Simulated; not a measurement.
All-electron atom: Cf24+ in [Xe] 4f14 5d6.

Calculated with a radial shooting solver on a logarithmic mesh with Libxc functionals: Dirac Kohn-Sham, LB94 model potential, spin-unpolarised, spherical densities, finite nucleus; open shells fill j = l - 1/2 first; Fermi nuclear charge, rms radius 5.84 fm (estimated from 0.836 A^(1/3) + 0.57 fm).

Energy parts (eV):
kinetic: 1139424.81
electron-nucleus: -2304720.34
Hartree: 285052.00
(The LB94 potential has no energy functional, so no total or exchange-correlation energy is given.)

Orbitals (lengths in bohr, moments of r in powers of bohr; <r^-3> diverges for s and p1/2; r(90%) holds 90 % of the orbital's charge):
orbital,occ.,eigenvalue (eV),r(90%),<r^2>,<1/r>,<r^-3>
1s1/2,2,-136122.6,0.0231,0.0002176,137.9,-
2s1/2,2,-26571.44,0.0813,0.003166,35.42,-
2p1/2,2,-25755.10,0.0699,0.002141,35.52,-
2p3/2,4,-20451.44,0.0846,0.003297,24.57,44810
3s1/2,2,-7298.832,0.197,0.02052,12.79,-
3p1/2,2,-6913.737,0.189,0.01826,12.73,-
3p3/2,4,-5671.230,0.216,0.02426,9.830,11440
3d3/2,4,-5055.452,0.193,0.01805,9.737,2053
3d5/2,6,-4812.751,0.200,0.01963,9.193,1517
4s1/2,2,-2361.238,0.412,0.09371,5.495,-
4p1/2,2,-2182.258,0.413,0.09240,5.402,-
4p3/2,4,-1847.057,0.464,0.1179,4.403,3133
4d3/2,4,-1560.449,0.466,0.1149,4.241,538.8
4d5/2,6,-1499.836,0.481,0.1226,4.049,386.4
4f5/2,6,-1123.801,0.473,0.1104,3.824,100.6
4f7/2,8,-1106.880,0.480,0.1139,3.753,93.36
5s1/2,2,-969.2018,0.800,0.3631,2.589,-
5p1/2,2,-893.5861,0.823,0.3812,2.498,-
5p3/2,4,-797.2309,0.912,0.4708,2.131,913.5
5d3/2,4,-681.0651,0.972,0.5257,1.977,146.2
5d5/2,2,-664.7523,0.996,0.5532,1.910,105.1
6s1/2,0,-528.5095,1.38,1.109,1.432,-
6p1/2,0,-494.6291,1.43,1.185,1.383,-
6p3/2,0,-456.3569,1.54,1.386,1.242,376.9

The highest occupied level is 5d5/2 at -664.75 eV. The electron density at the nucleus is 1.029e+07 e/bohr^3.

The run behind this needed 0.21 s (wall time) on one thread (processor not recorded).
